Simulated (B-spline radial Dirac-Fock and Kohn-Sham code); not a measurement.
# Magnetic form factor of the 4d shell of No⁶⁰⁺

System: No⁶⁰⁺, configuration [Kr] 4d6.

Model: Dirac-Fock orbitals of the configuration average with a finite nucleus. Program: a B-spline atomic structure program. ⟨j_K⟩ is the integral of the 4d radial density with the spherical Bessel function j_K(4πsr), s = sin θ/λ.

```
s (Å⁻¹)    ⟨j0⟩    ⟨j2⟩    ⟨j4⟩
      0  1.0000  0.0000  0.0000
   0.05  0.9985  0.0006  0.0000
    0.1  0.9939  0.0024  0.0000
   0.15  0.9864  0.0054  0.0000
    0.2  0.9758  0.0096  0.0000
   0.25  0.9625  0.0149  0.0001
    0.3  0.9464  0.0212  0.0002
   0.35  0.9276  0.0285  0.0003
    0.4  0.9064  0.0367  0.0005
   0.45  0.8829  0.0458  0.0008
    0.5  0.8572  0.0555  0.0012
    0.6  0.8002  0.0766  0.0024
    0.7  0.7371  0.0992  0.0043
    0.8  0.6696  0.1224  0.0069
    0.9  0.5996  0.1452  0.0105
      1  0.5287  0.1668  0.0151
    1.1  0.4587  0.1863  0.0208
    1.2  0.3910  0.2032  0.0274
    1.4  0.2674  0.2269  0.0434
    1.6  0.1655  0.2357  0.0617
```

Radial moments of the shell: ⟨r²⟩ = 0.08281, ⟨r⁴⟩ = 0.01001, ⟨r⁶⟩ = 0.001580 in powers of bohr.

Values without a named source are computed, but for edge energies of neutral atoms, which are taken from tables.
